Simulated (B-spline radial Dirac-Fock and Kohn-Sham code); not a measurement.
Cm⁴⁺: non-radiative channels of the 3p1/2 vacancy

System: the Cm⁴⁺ ion, [Rn] 5f6.

Input of the calculation (task.json; shells as n, l, electrons):

```json
{"items": [{
  "Z": 96,
  "q": 4,
  "cfg": [[1, 0, 2], [2, 0, 2], [2, 1, 6], [3, 0, 2], [3, 1, 6], [3, 2, 10], [4, 0, 2], [4, 1, 6], [4, 2, 10], [4, 3, 14], [5, 0, 2], [5, 1, 6], [5, 2, 10], [5, 3, 6], [6, 0, 2], [6, 1, 6]],
  "A": 247,
  "rrms": 5.8153,
  "do": ["binding", "quiet", "decay"],
  "holes": ["K", "L1", "L2", "L3", "M1", "M2", "M3", "M4", "M5", "N1", "N2", "N3", "N4", "N5", "N6", "N7"]
}]}
```

Run with: `python xray_run.py task.json out`

The computed values come from a radial atomic solver: independent-particle rates on relativistic LDA orbitals of the hole state (multipoles up to L = 3, Coulomb Auger matrix elements, transition energies from Dirac-Fock). Kinetic energies are configuration averages from the vacuum level; the two-hole energies are estimated from single-hole states.

| transition | kinetic energy (eV) | width (meV) | share (%) |
| --- | --- | --- | --- |
| M2-M4N2 | 102.4 | 848 | 5.6 |
| M2-M3N5 | 127.2 | 304 | 2.0 |
| M2-M5N2 | 316.8 | 949 | 6.2 |
| M2-M4N3 | 402.8 | 508 | 3.3 |
| M2-M3N6 | 507.4 | 476 | 3.1 |
| M2-M3N7 | 523.0 | 377 | 2.5 |
| M2-M4N4 | 692.4 | 275 | 1.8 |
| M2-M4N5 | 745.3 | 480 | 3.1 |
| M2-M4N6 | 1129.2 | 2690 | 17.6 |
| M2-M4N7 | 1141.6 | 4250 | 27.8 |
| M2-M4O1 | 1248.1 | 209 | 1.4 |
| M2-M4O2 | 1324.1 | 173 | 1.1 |
| M2-M4O7 | 1649.3 | 167 | 1.1 |
| M2-N2N5 | 3471.6 | 249 | 1.6 |
| M2-N2N7 | 3866.6 | 168 | 1.1 |
| M2-N6N7 | 4888.1 | 177 | 1.2 |

Coster-Kronig rates are the weakest part of this model and often come out 1.5 to 2.5 times too large. The listed channels hold 81 % of the non-radiative rate. Summed by principal shells, of 15.3 eV in all: MMN 77.4 %, MMO 9.4 %, MNN 9.0 %, MNO 2.6 %, MMP 1.0 %, MNP 0.3 %.
